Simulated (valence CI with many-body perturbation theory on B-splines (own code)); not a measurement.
## Forbidden lines of Ds XXXIX

Method: relativistic CI+MBPT: four valence electrons over a frozen Dirac-Fock core [Xe] 4f14, a basis of 9 s, 9 p, 10 d, 8 f, 5 g, 3 h, 1 i functions for each j, with the one-electron correlation potential Σ1, the two-electron term Σ2, the three-electron term Σ3, Breit, model QED; selected CI, second order for the rest (own B-spline code, finite nucleus).

The last digits are not significant, and no measured levels were compared; by estimate large intervals hold to a few tenths of a per cent, small ones and those within an open d or f shell to about a per cent. The list stops below the first excitations out of the core. Only levels of the ground parity were solved; by the run's estimate the other parity begins above the list, which can be wrong where configurations are misplaced.

Lines 51 to 100 of 103 in falling wavelength, among levels below 1017200 cm⁻¹, chosen from the decays that carry over 1 % of a level's rate. Wavelengths and rates use the calculated energies. Electric multipoles are in the length gauge, E1 and E2 with the static RPA response of the core. Weak lines are less certain than strong ones. Lines between different terms over intervals too small for the method are left out, as are lines whose strength nearly cancels. The highest levels of a list are the least certain.

Levels are named by their leading jj configuration (3d3/2^4 stands for four electrons in 3d with j = 3/2), which in mixed levels can hold well under half, so a name can repeat and another be missing. Letters in brackets count levels of one name in rising energy.

```
λ vac (Å)                      Upper                      Lower  Type   A (s⁻¹)  Branch %
    345.9  (5d3/2^2 5d5/2^2) J=3 [b]        (5d3/2^3 5d5/2) J=2    M1  7.08e+03       2.6
    342.0    (5d3/2 5d5/2^3) J=3 [b]  (5d3/2^2 5d5/2^2) J=2 [b]    M1  9.62e+04      17.2
    340.2  (5d3/2^2 5d5/2^2) J=4 [b]        (5d3/2^3 5d5/2) J=2    E2  9.09e+02       1.0
    340.2    (5d3/2 5d5/2^3) J=2 [a]  (5d3/2^2 5d5/2^2) J=3 [b]    M1  2.19e+05      29.9
    340.0        (5d3/2 5d5/2^3) J=5      (5d3/2^2 5d5/2^2) J=5    M1  1.28e+05      26.4
    339.4    (5d3/2 5d5/2^3) J=1 [b]  (5d3/2^2 5d5/2^2) J=2 [c]    M1  1.99e+05      30.1
    339.2    (5d3/2 5d5/2^3) J=3 [b]  (5d3/2^2 5d5/2^2) J=4 [b]    M1  7.44e+04      13.3
    337.7  (5d3/2^2 5d5/2^2) J=3 [b]        (5d3/2^3 5d5/2) J=4    M1  2.01e+05      73.8
    337.5  (5d3/2^2 5d5/2^2) J=2 [b]        (5d3/2^3 5d5/2) J=2    M1  1.14e+05      84.9
    337.5  (5d3/2^2 5d5/2^2) J=2 [b]        (5d3/2^3 5d5/2) J=2    E2  1.38e+03       1.0
    337.0    (5d3/2 5d5/2^3) J=3 [c]  (5d3/2^2 5d5/2^2) J=2 [c]    M1  1.48e+05      30.6
    336.6        (5d3/2 5d5/2^3) J=6      (5d3/2^2 5d5/2^2) J=5    M1  2.15e+05      53.9
    333.8    (5d3/2 5d5/2^3) J=3 [b]  (5d3/2^2 5d5/2^2) J=3 [b]    M1  2.15e+05      38.5
    332.8    (5d3/2 5d5/2^3) J=3 [a]  (5d3/2^2 5d5/2^2) J=2 [a]    M1  5.46e+05      56.8
    332.3    (5d3/2 5d5/2^3) J=2 [a]      (5d3/2^2 5d5/2^2) J=1    M1  7.76e+04      10.6
    332.3  (5d3/2^2 5d5/2^2) J=4 [b]        (5d3/2^3 5d5/2) J=4    M1  1.64e+03       1.9
    328.3        (5d3/2^3 5d5/2) J=2              (5d3/2^4) J=0    E2  1.73e+03      70.9
    327.2    (5d3/2 5d5/2^3) J=2 [b]  (5d3/2^2 5d5/2^2) J=2 [c]    M1  2.30e+05      48.9
    324.1        (5d3/2 5d5/2^3) J=5  (5d3/2^2 5d5/2^2) J=4 [a]    M1  8.11e+04      16.7
    321.0    (5d3/2 5d5/2^3) J=1 [a]  (5d3/2^2 5d5/2^2) J=0 [a]    M1  4.16e+05      35.9
    319.6    (5d3/2 5d5/2^3) J=1 [a]  (5d3/2^2 5d5/2^2) J=2 [a]    M1  4.69e+05      40.5
    312.3  (5d3/2^2 5d5/2^2) J=2 [c]        (5d3/2^3 5d5/2) J=3    M1  3.32e+05      73.3
    309.3        (5d3/2 5d5/2^3) J=0      (5d3/2^2 5d5/2^2) J=1    M1  4.32e+05      98.8
    309.2    (5d3/2 5d5/2^3) J=2 [a]  (5d3/2^2 5d5/2^2) J=3 [a]    M1  1.86e+05      25.4
    306.8    (5d3/2 5d5/2^3) J=1 [b]  (5d3/2^2 5d5/2^2) J=2 [b]    M1  1.40e+04       2.1
    305.2  (5d3/2^2 5d5/2^2) J=2 [c]        (5d3/2^3 5d5/2) J=2    M1  1.15e+05      25.4
    303.9    (5d3/2 5d5/2^3) J=3 [b]  (5d3/2^2 5d5/2^2) J=3 [a]    M1  5.62e+04      10.0
    302.7    (5d3/2 5d5/2^3) J=3 [c]  (5d3/2^2 5d5/2^2) J=4 [b]    M1  2.41e+04       5.0
    301.5    (5d3/2 5d5/2^3) J=3 [b]  (5d3/2^2 5d5/2^2) J=4 [a]    M1  6.21e+04      11.1
    301.1  (5d3/2^2 5d5/2^2) J=4 [c]        (5d3/2^3 5d5/2) J=3    M1  1.20e+05      96.6
    300.2    (5d3/2 5d5/2^3) J=4 [b]  (5d3/2^2 5d5/2^2) J=4 [b]    M1  5.06e+03       1.0
    297.2  (5d3/2^2 5d5/2^2) J=2 [b]        (5d3/2^3 5d5/2) J=1    M1  1.32e+04       9.8
    296.8    (5d3/2 5d5/2^3) J=2 [b]  (5d3/2^2 5d5/2^2) J=2 [b]    M1  1.36e+04       2.9
    295.9    (5d3/2 5d5/2^3) J=4 [b]  (5d3/2^2 5d5/2^2) J=3 [b]    M1  1.38e+05      27.8
    294.0    (5d3/2 5d5/2^3) J=1 [b]      (5d3/2^2 5d5/2^2) J=1    M1  1.05e+05      15.9
    291.8    (5d3/2 5d5/2^3) J=3 [b]  (5d3/2^2 5d5/2^2) J=2 [a]    M1  1.26e+04       2.3
    290.6    (5d3/2 5d5/2^3) J=2 [b]  (5d3/2^2 5d5/2^2) J=3 [b]    M1  3.91e+04       8.3
    284.9    (5d3/2 5d5/2^3) J=2 [b]      (5d3/2^2 5d5/2^2) J=1    M1  8.97e+04      19.1
    281.2    (5d3/2 5d5/2^3) J=4 [b]      (5d3/2^2 5d5/2^2) J=5    M1  1.60e+05      32.4
    274.7  (5d3/2^2 5d5/2^2) J=2 [d]        (5d3/2^3 5d5/2) J=3    M1  6.29e+03      22.9
    274.7  (5d3/2^2 5d5/2^2) J=2 [d]        (5d3/2^3 5d5/2) J=3    E2  2.97e+03      10.8
    274.2    (5d3/2 5d5/2^3) J=3 [c]  (5d3/2^2 5d5/2^2) J=3 [a]    M1  2.98e+04       6.2
    272.2    (5d3/2 5d5/2^3) J=4 [b]  (5d3/2^2 5d5/2^2) J=3 [a]    M1  8.70e+03       1.8
    270.2    (5d3/2 5d5/2^3) J=4 [b]  (5d3/2^2 5d5/2^2) J=4 [a]    M1  3.97e+04       8.0
    269.2  (5d3/2^2 5d5/2^2) J=2 [d]        (5d3/2^3 5d5/2) J=2    M1  1.25e+04      45.5
    269.2  (5d3/2^2 5d5/2^2) J=2 [d]        (5d3/2^3 5d5/2) J=2    E2  9.68e+02       3.5
    267.7    (5d3/2 5d5/2^3) J=2 [b]  (5d3/2^2 5d5/2^2) J=3 [a]    M1  6.67e+04      14.2
    266.7    (5d3/2 5d5/2^3) J=1 [b]  (5d3/2^2 5d5/2^2) J=0 [a]    M1  3.62e+04       5.5
    265.8    (5d3/2 5d5/2^3) J=1 [b]  (5d3/2^2 5d5/2^2) J=2 [a]    M1  1.17e+05      17.8
    242.9  (5d3/2^2 5d5/2^2) J=2 [d]        (5d3/2^3 5d5/2) J=1    M1  9.02e+02       3.3
```

The run behind this took 2.6 min on one thread of AMD EPYC 7B13 (Zen 3). The host was shared, so the time is rough.
